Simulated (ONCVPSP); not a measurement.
# Configuration tests for Am (Z = 95) (ONCV)

Am (Z = 95), optimised norm-conserving Vanderbilt (ONCV), made with ONCVPSP 4.0.1 (BLYP, non-relativistic). Core [Xe] 4f14 5d10 5f6, reference 6s2 6p6 6d1 7s1 (charge +1). Waves: 6s+7s: rc 2.70 bohr, ncon 4, nbas 7, qcut 3.7 1/bohr, 2 projectors; 6p: rc 2.10 bohr, ncon 4, nbas 7, qcut 4.7 1/bohr, 2 projectors, debl 3 Ha; 6d: rc 2.75 bohr, ncon 4, nbas 7, qcut 3.8 1/bohr, 2 projectors, debl 1.9 Ha. Local part: polynomial inside 1.80 bohr (lpopt 2, dvloc0 0 Ha). Core correction: Teter function, fcfact 2.5, rcfact 1.65.

Energies are relative to the spin-unpolarised reference configuration 6s2 6p6 6d1 7s1; without spin polarisation the order of configurations can differ from experiment.

```
valence configuration  charge  ΔE all-electron (eV)  error AE − PS (meV)
      6s2 6p6 6d1 7s0      +2                10.651                 -4.4
      6s2 6p6 6d0 7s0      +3                30.176                  -84
      6s2 6p6 6d2 7s0      +1                -0.563                  -16
    6s2 6p6 6d1 7s1.5    +0.5                -3.425                 -0.3
```

Levels in the configuration 6s2 6p6 6d2 7s0:

```tsv
level	all-electron (eV)	pseudo (eV)
6s	-42.000	-41.982
6p	-27.209	-27.164
6d	-7.453	-7.423
```

Note: no bound ghost flagged; GHOST(+) flagged for s at 78.8 eV.

Cost: the ONCVPSP run behind this took 5.7 s (wall time) on one thread (processor not recorded).
